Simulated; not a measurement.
Values are calculated unless marked as measured or tabulated.
Species: Cf V. Configuration: [Rn] 5f8 (the NIST ground configuration).

Level of theory: scalar-relativistic Kohn-Sham, LB94 model potential, spin-polarised, spherical densities, finite nucleus; open shells are filled with parallel spins first (spin-orbit coupling, left out, can overturn this in heavy ions); Fermi nuclear charge, rms radius 5.84 fm (estimated from 0.836 A^(1/3) + 0.57 fm) (a radial shooting solver on a logarithmic mesh with Libxc functionals).

Energy parts (eV):
part                   energy
kinetic            1085224.11
electron-nucleus  -2292910.41
Hartree             326513.62
(The LB94 potential has no energy functional, so no total or exchange-correlation energy is given.)

Orbitals (lengths in bohr, moments of r in powers of bohr):
orbital  occ.  eigenvalue (eV)      <r>       <r^4>   <1/r>
1s down     1        -135947.2  0.01238   1.381e-07   138.2
1s up       1        -135947.2  0.01238   1.381e-07   138.2
2s down     1        -26122.98  0.05191  0.00001828   32.62
2s up       1        -26122.94  0.05191  0.00001828   32.62
2p down     3        -21207.05  0.04927  0.00001782   26.25
2p up       3        -21207.02  0.04927  0.00001782   26.25
3s up       1        -6776.179   0.1342   0.0006427   11.94
3s down     1        -6775.950   0.1341   0.0006425   11.94
3p up       3        -5431.941   0.1398   0.0008057   10.18
3p down     3        -5431.639   0.1398   0.0008055   10.18
3d up       5        -4374.099   0.1276   0.0006278   9.371
3d down     5        -4373.905   0.1276   0.0006276   9.372
4s up       1        -1831.056   0.2890     0.01264   5.222
4s down     1        -1830.378   0.2890     0.01265   5.220
4p up       3        -1394.461   0.3139     0.01808   4.515
4p down     3        -1394.010   0.3140     0.01811   4.513
4d up       5        -992.3469   0.3243     0.02222   4.081
4d down     5        -991.9611   0.3245     0.02225   4.079
4f up       7        -580.3746   0.3147     0.02297   3.751
4f down     7        -579.8515   0.3149     0.02302   3.749
5s up       1        -459.8197   0.5872      0.2079   2.425
5s down     1        -459.6824   0.5863      0.2064   2.429
5p up       3        -319.4926   0.6654      0.3509   2.062
5p down     3        -318.7976   0.6637      0.3468   2.068
5d up       5        -183.2495   0.7693      0.6733   1.729
5d down     5        -181.8692   0.7658      0.6607   1.739
6s up       1        -109.9789    1.262       4.465   1.056
6s down     1        -107.0786    1.265       4.544   1.054
6p up       3         -74.8212    1.543       10.19  0.8405
6p down     3         -72.3145    1.559       10.72  0.8305
5f up       7         -58.6431    1.073       3.460   1.221
5f down     1         -56.3632    1.070       3.521   1.229

The highest occupied level is 5f down at -56.363 eV. The spin density at the nucleus is -31.39 e/bohr^3 (1s -0.11, 2s 1.55, 3s -22.37, 4s 37.44, 5s -58.18, 6s 10.27). Spin moment in Bohr magnetons: 6. Summed over all electrons, <r^2> = 45.14 bohr^2, which gives a Langevin (diamagnetic) susceptibility term of -35.8 x 10^-6 cm^3/mol.

The calculation behind this needed 0.42 s (wall time) on one thread (processor not recorded).
